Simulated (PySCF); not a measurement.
Constitutional and geometric isomers with formula C5H8. All species are isolated molecules in the gas phase. One relaxed conformer stands for each flexible species; it need not be the lowest. Strings in code marks are SMILES.

Level of theory: B3LYP-D3(BJ)/def2-TZVP (PySCF 2.14.0). All candidates: neutral, multiplicity 1. B3LYP has the VWN-RPA correlation part, as in Gaussian. Delta-SCF ions had no search for a lower state. Excitations are Tamm–Dancoff values on a coarser integration grid. The basis has no diffuse functions, so Rydberg states are missing or too high.

```
Quantity                                  Value
--------------------------------------  -------
vertical ionisation energy (Delta-SCF)  9.33 eV
S1 excitation (TDA)                     7.09 eV
T1 excitation (TDA)                     4.36 eV
```

Say which member has these values.
A. `CC1(C)C=C1`
B. `C=C/C=C\C` (C–C–C–C torsion 180°)
C. `CC=C1CC1`
D. `C[C@@H]1C=CC1`

D, `C[C@@H]1C=CC1`. The others give `CC1(C)C=C1`: 9.32 eV, 5.91 eV, 4.23 eV; `C=C/C=C\C` (C–C–C–C torsion 180°): 8.44 eV, 6.04 eV, 3.17 eV; `CC=C1CC1`: 9.06 eV, 6.79 eV, 4.37 eV
